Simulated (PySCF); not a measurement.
Na2, charge +1, doublet, geometry from GFN2-xTB (such geometries of metal compounds can be far from the true shape) (a state made from the parent by changing its charge; the spin is typed, not shown lowest).

Input for PySCF:
```python
from pyscf import gto, scf, dft

mol = gto.Mole()
mol.atom = '''
    Na   -0.000000   -0.000000   -1.650642
    Na    0.000000    0.000000    1.650642
'''
mol.basis = 'def2-sv(p)'
mol.charge = 1
mol.spin = 1
mol.verbose = 5
mol.build()

mf = dft.UKS(mol)
mf.xc = 'pbe'
mf.kernel()
mo_i, mo_e, stable_i, stable_e = mf.stability(internal=True, external=False, return_status=True, nroots=6, tol=1e-6)
print('internally stable:', stable_i, ' externally stable:', stable_e)
if not stable_i:
    umf = mf.copy()
    umf.scf_summary = {}
    umf.kernel(umf.make_rdm1(mo_i, mf.mo_occ))
```

**Question.** Predict the <S^2> from PBE/def2-SV(P) (PySCF).

**Answer.** 0.750

**Question.** What is the computed total energy (PBE/def2-SV(P))?

**Answer.** -324.0425 Eh

**Question.** Estimate the number of basis functions that PBE/def2-SV(P) returns for this input.

**Answer.** 30

These values belong to the state on which the SCF converged, which isn't shown to be the lowest.
